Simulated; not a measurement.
Species: Lr74+. Configuration: [Ar] 3d10 4s1 (the NIST ground configuration).

All-electron calculation, scalar-relativistic Kohn-Sham, PBEsol, spin-polarised, spherical densities, finite nucleus; open shells are filled with parallel spins first (spin-orbit coupling, left out, can overturn this in heavy ions); Fermi nuclear charge, rms radius 5.95 fm (estimated from 0.836 A^(1/3) + 0.57 fm). Program: a radial shooting solver on a logarithmic mesh with Libxc functionals.

Energy parts (hartree):
| part | energy |
|---|---|
| total | -32124.0758 |
| kinetic | 41058.8738 |
| electron-nucleus | -77168.7435 |
| Hartree | 4352.8434 |
| exchange-correlation | -367.0494 |

Orbitals (lengths in bohr, moments of r in powers of bohr; <r^-3> diverges for s and p1/2):
orbital  occ.  eigenvalue (hartree)  <r^-3>      <r^2>      <r>
1s up       1             -5841.995       -  0.0001869  0.01143
1s down     1             -5841.900       -  0.0001869  0.01143
2s up       1             -1294.888       -   0.002736  0.04781
2s down     1             -1294.830       -   0.002736  0.04781
2p up       3             -1065.392   78580   0.002622  0.04619
2p down     3             -1065.339   78580   0.002622  0.04619
3s up       1             -468.3054       -    0.01704   0.1219
3s down     1             -468.2172       -    0.01703   0.1219
3p up       3             -405.0656   20980    0.01893   0.1278
3p down     3             -404.9645   20990    0.01892   0.1277
3d up       5             -361.9464    2089    0.01568   0.1162
3d down     5             -361.8576    2090    0.01566   0.1162
4s up       1             -234.4535       -    0.06456   0.2393
4s down     0             -233.9902       -    0.06452   0.2392

The highest occupied level is 4s up at -6379.8 eV. The spin density at the nucleus is 107248 e/bohr^3 (1s 303, 2s 84, 3s -65, 4s 106926). Summed over all electrons, <r^2> = 0.3904 bohr^2, which gives a Langevin (diamagnetic) susceptibility term of -0.309 x 10^-6 cm^3/mol. For comparison, the ionisation energy in NIST's Atomic Spectra Database is 6390 eV (theoretical). In exact Kohn-Sham theory the highest level is minus the ionisation energy, but local and semilocal functionals leave it too shallow, through self-interaction and a potential that decays too fast; potentials with the right tail come closer. The electron density at the nucleus is 1.772e+07 e/bohr^3 (large components only). The density falls to 0.001 e/bohr^3 at r = 0.58 bohr.

Time and hardware: the calculation behind this took 0.15 s of wall time on one thread (processor not recorded).
